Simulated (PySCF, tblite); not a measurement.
Isomers of C4H3ClNP. All values are computed: GFN2-xTB (tblite) harmonic vibrations without scaling, gas phase. This tight-binding method is rough: wavenumbers can miss measured ones by several per cent, in bad cases by 10 to 20. One conformer each.

Electronic energies: PBE0/pcSseg-1 single points on the GFN2-xTB geometries (PySCF, gas phase).

```json
{"SMILES": "Clc1ccncp1", "electronic energy, lowest = 0 (kJ/mol)": "19.9"}
{"SMILES": "Clc1ncccp1", "electronic energy, lowest = 0 (kJ/mol)": "8.2"}
{"SMILES": "Clc1ccpcn1", "electronic energy, lowest = 0 (kJ/mol)": "9.8"}
{"SMILES": "Clc1cpccn1", "electronic energy, lowest = 0 (kJ/mol)": "0.0"}
{"SMILES": "Clc1cnccp1", "electronic energy, lowest = 0 (kJ/mol)": "15.1"}
```

Question: How do GFN2-xTB zero-point energies change the relative energies?

Answer: 
| SMILES | ZPE (kJ/mol) | of it from modes above 1550 cm⁻¹ | electronic (kJ/mol) | with ZPE, lowest = 0 (kJ/mol) | lowest mode (cm⁻¹) | rings |
| --- | --- | --- | --- | --- | --- | --- |
| Clc1cpccn1 | 158.3 | 54.7 | 0.0 | 0.0 | 127 | 1 |
| Clc1ncccp1 | 158.6 | 54.8 | 8.2 | 8.5 | 110 | 1 |
| Clc1ccpcn1 | 158.2 | 54.6 | 9.8 | 9.7 | 108 | 1 |
| Clc1cnccp1 | 158.4 | 54.5 | 15.1 | 15.3 | 131 | 1 |
| Clc1ccncp1 | 158.6 | 54.7 | 19.9 | 20.2 | 125 | 1 |

The zero-point energies span 0.4 kJ/mol, from `Clc1ccpcn1` to `Clc1ncccp1`. The order is unchanged.

Question: And how do the electronic energies of GFN2-xTB itself compare?

Answer: `Clc1cpccn1` 0.0; `Clc1ncccp1` 8.0; `Clc1ccpcn1` 7.1; `Clc1cnccp1` 13.2; `Clc1ccncp1` 12.3 kJ/mol, lowest = 0. Against the energies above, taken from the same isomer `Clc1cpccn1`, the largest difference is 7.6 kJ/mol.

Question: What do entropy and thermal enthalpy add at 298.15 K and 1 bar (rigid rotor, harmonic oscillator, one conformer each)?

Answer: 
```json
{"SMILES": "Clc1cpccn1", "point group": "Cs", "symmetry number": "1", "S (J/(mol K))": "336.3", "H − H(0) (kJ/mol)": "18.71", "ZPE + H − H(0) − TS (kJ/mol)": "76.7"}
{"SMILES": "Clc1ncccp1", "point group": "Cs", "symmetry number": "1", "S (J/(mol K))": "336.9", "H − H(0) (kJ/mol)": "18.80", "ZPE + H − H(0) − TS (kJ/mol)": "76.9"}
{"SMILES": "Clc1ccpcn1", "point group": "Cs", "symmetry number": "1", "S (J/(mol K))": "336.2", "H − H(0) (kJ/mol)": "18.69", "ZPE + H − H(0) − TS (kJ/mol)": "76.7"}
{"SMILES": "Clc1cnccp1", "point group": "Cs", "symmetry number": "1", "S (J/(mol K))": "337.1", "H − H(0) (kJ/mol)": "18.86", "ZPE + H − H(0) − TS (kJ/mol)": "76.8"}
{"SMILES": "Clc1ccncp1", "point group": "Cs", "symmetry number": "1", "S (J/(mol K))": "336.9", "H − H(0) (kJ/mol)": "18.81", "ZPE + H − H(0) − TS (kJ/mol)": "76.9"}
```

Wall times with 10 atoms in the input, where recorded: PBE0/pcSseg-1 NMR shielding in PySCF (5 runs), 14 to 50 s each. They ran on one thread of Arm Neoverse V1 (where recorded). Each time covers all that its run computed. Some hosts were shared with other jobs, which can slow a run.
